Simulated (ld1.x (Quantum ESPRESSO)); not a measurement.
## Building the TM potential for Pm (BLYP, scalar-relativistic).

```
Element                 : promethium (Pm)
Generator               : ld1.x (Quantum ESPRESSO) 7.5
Type                    : norm-conserving Troullier–Martins (Kleinman–Bylander form)
Functional              : BLYP
Relativity              : scalar-relativistic
Frozen core             : [Kr]
Valence charge          : 25
Reference configuration : 4d10 4f5 5s2 5p6 5d0 6s2 6p0
Partial waves           : 5s (bound): rc 2.50 bohr; 5p (bound): rc 2.60 bohr; 4f (bound): rc 1.05 bohr; 4d (bound): rc 0.65 bohr
Local potential         : the d channel
Core correction         : a·sin(br)/r model core, default radius (core density twice the valence density)
```

Occupied shells without a wave of their own: 6s. They enter only through the test configuration that unscreens the potential, and ld1.x also counts them in the model core charge.

**Question.** Does the generator finish with these settings?

**Answer.** No. ld1.x (Quantum ESPRESSO) 7.5 stopped with "run_pseudo: Errors in PS-KS equation": the pseudo-atom solver did not find the valence states with the expected number of nodes, which is the usual sign of a ghost state. Before that it printed "Warning: n=2, l=0 expected 1 nodes, found 2".

Time and hardware: the calculation behind this lasted 0.6 s of wall time on one thread (processor not recorded).
